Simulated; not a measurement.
The hassium ion Hs+, 107 electrons, occupied as [Rn] 5f14 6d4 7s2 7p1 (not the ground configuration).

Calculated with a radial shooting solver on a logarithmic mesh with Libxc functionals: scalar-relativistic Kohn-Sham, BLYP, spin-unpolarised, spherical densities, point nucleus.

Energy parts (eV):
part                       energy
total                 -1159912.40
kinetic                1509634.76
electron-nucleus      -3068141.13
Hartree                 415976.15
exchange-correlation    -17382.18

Orbitals (lengths in bohr, moments of r in powers of bohr):
| orbital | occ. | eigenvalue (eV) | <1/r> |
|---|---|---|---|
| 1s | 2 | -175188.7 | 173.9 |
| 2s | 2 | -35046.85 | 40.93 |
| 2p | 6 | -26839.21 | 29.84 |
| 3s | 2 | -9296.235 | 14.66 |
| 3p | 6 | -7098.329 | 11.65 |
| 3d | 10 | -5692.048 | 10.55 |
| 4s | 2 | -2603.987 | 6.403 |
| 4p | 6 | -1893.480 | 5.267 |
| 4d | 10 | -1357.852 | 4.726 |
| 4f | 14 | -845.2167 | 4.376 |
| 5s | 2 | -656.0959 | 3.009 |
| 5p | 6 | -422.9447 | 2.478 |
| 5d | 10 | -231.7763 | 2.104 |
| 6s | 2 | -119.3221 | 1.329 |
| 6p | 6 | -60.4432 | 1.017 |
| 5f | 14 | -56.5335 | 1.629 |
| 7s | 2 | -17.7024 | 0.5028 |
| 6d | 4 | -16.7952 | 0.6768 |
| 7p | 1 | -8.3545 | 0.3432 |

The highest occupied level is 7p at -8.354 eV. Summed over all electrons, <r^2> = 79.76 bohr^2, which gives a Langevin (diamagnetic) susceptibility term of -63.2 x 10^-6 cm^3/mol.

The calculation behind this took 0.21 s of wall time on one thread (processor not recorded).
